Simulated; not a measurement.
Bond length: PBE against PBE0 for 14 species with O–Si bonds (Å; each level at its own relaxed geometries; where no basis is named, def2-TZVP; DFT functionals carry a dispersion term only where D3 is named).

```json
[
 {"species": "F2H4OSi2 (SMILES F[SiH2]O[SiH2]F), singlet", "quantity": "mean O–Si bond", "PBE": "1.639"},
 {"species": "H6O2Si3 (SMILES O1[SiH2]O[SiH2][SiH2]1), singlet", "quantity": "mean O–Si bond", "PBE": "1.675"},
 {"species": "FH3O2Si2, F[SiH]1O[SiH2]O1 (Cs), singlet", "quantity": "mean O–Si bond", "PBE": "1.688"},
 {"species": "H6O3Si3 (SMILES O1[SiH2]O[SiH2]O[SiH2]1), singlet", "quantity": "mean O–Si bond", "PBE": "1.658"},
 {"species": "ClH3O2Si2, bonds 1 Cl–Si, 1 H–O, 2 H–Si, 3 O–Si (C1), singlet", "quantity": "mean O–Si bond", "PBE": "1.658"},
 {"species": "ClH5O2Si2 (SMILES O[Si@H](Cl)O[SiH3]), singlet", "quantity": "mean O–Si bond", "PBE": "1.646"},
 {"species": "H6O3Si2 (SMILES O[Si](O)(O)[SiH3]), singlet", "quantity": "mean O–Si bond", "PBE": "1.659"},
 {"species": "SiF3(OH), singlet", "quantity": "mean O–Si bond", "PBE": "1.622"},
 {"species": "ClH5OSi2 (SMILES O[Si@@H]([SiH3])Cl), singlet", "quantity": "mean O–Si bond", "PBE": "1.659"},
 {"species": "H2OSi3, O1[Si]2=[SiH][Si@@H]12 (C1), singlet", "quantity": "mean O–Si bond", "PBE": "1.715"},
 {"species": "H8OSi3 (SMILES O[SiH2][SiH2][SiH3]), singlet", "quantity": "mean O–Si bond", "PBE": "1.673"},
 {"species": "H6O2Si2 (SMILES O[SiH](O)[SiH3]), singlet", "quantity": "mean O–Si bond", "PBE": "1.667"},
 {"species": "FH5O2Si2 (SMILES O[SiH2][Si@H](O)F), singlet", "quantity": "mean O–Si bond", "PBE": "1.669"},
 {"species": "Cl2H2O2Si2 (SMILES Cl[Si@H]1O[Si@H](Cl)O1), singlet", "quantity": "mean O–Si bond", "PBE": "1.687"}
]
```

**Question.** Predict the sign and size of the difference between PBE and PBE0 for these rows.

**Answer.** Over these rows PBE lies above PBE0 in 14 and below it in 0. Mean signed difference +0.019 Å (median +0.019), mean absolute 0.019 Å. Range: +0.017 (H6O3Si3 (SMILES O1[SiH2]O[SiH2]O[SiH2]1), singlet) to +0.024 (H2OSi3, O1[Si]2=[SiH][Si@@H]12 (C1), singlet); nearest: H6O3Si3 (SMILES O1[SiH2]O[SiH2]O[SiH2]1), singlet.

| species | quantity | PBE | PBE0 | PBE − PBE0 |
|---|---|---|---|---|
| H6O3Si3 (SMILES O1[SiH2]O[SiH2]O[SiH2]1), singlet | mean O–Si bond | 1.658 | 1.640 | +0.017 |
| F2H4OSi2 (SMILES F[SiH2]O[SiH2]F), singlet | mean O–Si bond | 1.639 | 1.621 | +0.018 |
| H6O2Si3 (SMILES O1[SiH2]O[SiH2][SiH2]1), singlet | mean O–Si bond | 1.675 | 1.657 | +0.018 |
| ClH5O2Si2 (SMILES O[Si@H](Cl)O[SiH3]), singlet | mean O–Si bond | 1.646 | 1.627 | +0.018 |
| SiF3(OH), singlet | mean O–Si bond | 1.622 | 1.604 | +0.018 |
| H6O3Si2 (SMILES O[Si](O)(O)[SiH3]), singlet | mean O–Si bond | 1.659 | 1.641 | +0.019 |
| ClH5OSi2 (SMILES O[Si@@H]([SiH3])Cl), singlet | mean O–Si bond | 1.659 | 1.640 | +0.019 |
| H6O2Si2 (SMILES O[SiH](O)[SiH3]), singlet | mean O–Si bond | 1.667 | 1.648 | +0.019 |
| FH3O2Si2, F[SiH]1O[SiH2]O1 (Cs), singlet | mean O–Si bond | 1.688 | 1.668 | +0.020 |
| ClH3O2Si2, bonds 1 Cl–Si, 1 H–O, 2 H–Si, 3 O–Si (C1), singlet | mean O–Si bond | 1.658 | 1.638 | +0.020 |
| H8OSi3 (SMILES O[SiH2][SiH2][SiH3]), singlet | mean O–Si bond | 1.673 | 1.654 | +0.020 |
| FH5O2Si2 (SMILES O[SiH2][Si@H](O)F), singlet | mean O–Si bond | 1.669 | 1.649 | +0.020 |
| Cl2H2O2Si2 (SMILES Cl[Si@H]1O[Si@H](Cl)O1), singlet | mean O–Si bond | 1.687 | 1.667 | +0.020 |
| H2OSi3, O1[Si]2=[SiH][Si@@H]12 (C1), singlet | mean O–Si bond | 1.715 | 1.691 | +0.024 |

PBE0 is itself an approximate functional, so these are differences between two approximations. How the rows were picked: each rests on the lowest structure that PBE0 found for a species, here main-group singlets alone whose bonds of this kind lie within 0.06 Å of each other, and only if it has the bonds drawn (isomer and cluster sets apart). 28 such values of this class stand on points that pass the checks (modes over 15 cm⁻¹, clear bonding, no singlet with degenerate open orbitals and, where defined, T1 under 0.022 for singlets or 0.03 for open shells and <S²> within 0.1 of the pure value); species with a large T1 in CCSD(T) are not taken. For 26 of them PBE reaches like points (same bonds, angles within 12°, torsions within 30°, angle sums at three-coordinate atoms within 8°) that pass too; the other 2 are left out, so the spread may be understated. These 14, one a species, are a random draw from those not tabulated elsewhere. Differences are taken before rounding.
